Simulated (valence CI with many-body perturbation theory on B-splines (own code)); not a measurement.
The numbers below are computed, except where a source is named.
**Level structure of Fl LXXXIII**

Method: valence CI with perturbative core correlation (CI+MBPT): four valence electrons over a frozen Dirac-Fock core [Ar] 3d10, radial functions for each j: 11 s, 11 p, 10 d, 8 f, 5 g, 2 h, with the one-electron correlation potential Σ1 (screened to all orders), the two-electron term Σ2, the three-electron term Σ3, Breit, model QED; selected single and double excitations, second order for the rest, scaled by the run's own slope (own B-spline code, finite nucleus).

The last digits are not significant, and no measured levels were compared; by estimate large intervals hold to a few tenths of a per cent, small ones and those within an open d or f shell to about a per cent. Among the levels kept, up to 600 cm⁻¹ of a level comes from second order outside the variational space, and about a tenth of that is noise between levels of different J, which matters for small intervals. The list stops below the first excitations out of the core. The start configuration was taken from a lighter ion of the sequence.

Levels 91 to 135 of 159, with energies above the lowest level, (4s^2 4p1/2^2) J=0. "Leading %" is the weight of the configuration and term that name the level; weights of strongly mixed levels are sums over their largest components and can fall short, so below about 35 % the name and the second component can differ from the true leading terms, or belong to a minority configuration. In the jj column 3d3/2^4 stands for four electrons in 3d with j = 3/2.

```
No.  Configuration  Term  J  E (eV)  Leading %                   Leading jj      g
 91      4s2 4p 4f    3D  3  3009.9         42      4s^2 4p3/2 4f7/2 (98 %)  1.139
 92      4s2 4p 4f    3F  4  3011.7         60      4s^2 4p3/2 4f7/2 (91 %)  1.150
 93      4s2 4p 4f    1D  2  3024.6         57      4s^2 4p3/2 4f7/2 (97 %)  1.041
 94         4p3 4d   3F°  4  3057.5         48   4p1/2^2 4p3/2 4d5/2 (93 %)  1.230
 95         4p3 4d   3D°  2  3067.2         32   4p1/2^2 4p3/2 4d5/2 (93 %)  1.206
 96         4p3 4d   3D°  3  3083.2         42   4p1/2^2 4p3/2 4d5/2 (90 %)  1.207
 97         4p3 4d   3D°  1  3091.0         28   4p1/2^2 4p3/2 4d5/2 (90 %)  1.080
 98      4s 4p 4d2   5G°  3  3114.8         24  4s 4p1/2 4d3/2 4d5/2 (74 %)  1.070
 99      4s 4p 4d2   5G°  4  3117.6         19  4s 4p1/2 4d3/2 4d5/2 (70 %)  1.046
100      4s 4p 4d2   5D°  2  3119.2         20  4s 4p1/2 4d3/2 4d5/2 (83 %)  1.151
101      4s 4p 4d2   5P°  1  3123.6         35  4s 4p1/2 4d3/2 4d5/2 (96 %)  1.745
102      4s 4p 4d2   3H°  5  3129.6         21  4s 4p1/2 4d3/2 4d5/2 (66 %)  1.090
103        4s2 4d2    3F  4  3135.2         74          4s^2 4d5/2^2 (96 %)  1.177
104      4s 4p2 4f   5G°  2  3136.2         25  4s 4p1/2 4p3/2 4f5/2 (79 %)  0.926
105      4s 4p 4d2   3H°  4  3136.5         23  4s 4p1/2 4d3/2 4d5/2 (80 %)  0.982
106      4s 4p2 4f   5G°  3  3137.0         33  4s 4p1/2 4p3/2 4f5/2 (73 %)  1.025
107      4s 4p2 4f   5F°  1  3137.7         71  4s 4p1/2 4p3/2 4f5/2 (96 %)  0.258
108        4s2 4d2    1D  2  3139.9         47          4s^2 4d5/2^2 (98 %)  1.187
109      4s 4p 4d2   3G°  3  3141.5         35  4s 4p1/2 4d3/2 4d5/2 (83 %)  1.005
110      4s 4p2 4f   5G°  4  3145.8         27  4s 4p1/2 4p3/2 4f5/2 (62 %)  1.121
111      4s 4p2 4f   3G°  4  3148.4         31  4s 4p1/2 4p3/2 4f5/2 (76 %)  1.119
112      4s 4p 4d2   1D°  2  3148.6         20  4s 4p1/2 4d3/2 4d5/2 (85 %)  0.994
113      4s 4p2 4f   3F°  3  3150.1         19  4s 4p1/2 4p3/2 4f5/2 (57 %)  1.124
114      4s 4p 4d2   3D°  1  3152.1         46  4s 4p1/2 4d3/2 4d5/2 (87 %)  0.961
115      4s2 4p 5s   3P°  0  3152.7         98         4s^2 4p1/2 5s (98 %)       
116      4s2 4p 5s   3P°  1  3154.8         66         4s^2 4p1/2 5s (99 %)  1.315
117      4s 4p 4d2   3P°  0  3155.5         49  4s 4p1/2 4d3/2 4d5/2 (96 %)       
118      4s 4p2 4f   3F°  2  3156.0         21  4s 4p1/2 4p3/2 4f5/2 (63 %)  1.091
119        4s2 4d2    1S  0  3156.0         62          4s^2 4d5/2^2 (98 %)       
120      4s 4p2 4f   3P°  1  3164.8         29  4s 4p1/2 4p3/2 4f5/2 (89 %)  1.107
121      4s 4p 4d2   3G°  3  3165.3         12  4s 4p1/2 4d3/2 4d5/2 (58 %)  1.006
122      4s 4p2 4f   3P°  0  3166.7         63  4s 4p1/2 4p3/2 4f5/2 (98 %)       
123      4s 4p 4d2   5D°  3  3167.1         10  4s 4p1/2 4d3/2 4d5/2 (51 %)  1.155
124      4s 4p 4d2   3P°  2  3167.4         21  4s 4p1/2 4d3/2 4d5/2 (72 %)  1.381
125      4s 4p2 4f   3H°  5  3167.4         23  4s 4p1/2 4p3/2 4f5/2 (63 %)  1.110
126        4p2 4d2    3F  2  3170.7         41       4p1/2^2 4d3/2^2 (99 %)  0.772
127      4s 4p2 4f   3G°  3  3171.2         44  4s 4p1/2 4p3/2 4f5/2 (78 %)  0.962
128      4s 4p2 4f   3D°  2  3173.1         20  4s 4p1/2 4d3/2 4d5/2 (48 %)  1.077
129      4s 4p 4d2   3F°  4  3173.4         14  4s 4p1/2 4d3/2 4d5/2 (46 %)  1.109
130      4s 4p2 4f   3F°  2  3178.0         41  4s 4p1/2 4p3/2 4f5/2 (93 %)  0.777
131      4s 4p 4d2   1P°  1  3182.4         13  4s 4p1/2 4d3/2 4d5/2 (68 %)  1.076
132      4s 4p2 4f   3H°  4  3184.5         23  4s 4p1/2 4p3/2 4f5/2 (58 %)  1.029
133      4s 4p2 4f   3F°  2  3185.3         18  4s 4p1/2 4p3/2 4f5/2 (54 %)  0.953
134        4p2 4d2    3P  0  3188.6         59       4p1/2^2 4d3/2^2 (99 %)       
135      4s 4p2 4f   3D°  1  3189.7         44  4s 4p1/2 4p3/2 4f5/2 (68 %)  0.855
```

Where two levels of one J and parity lie close, their mixing, g and order are uncertain.

The calculation behind this took 1.7 min (wall time) on one thread of Intel Xeon 6975P-C (Granite Rapids). The host was shared, so the time is rough.
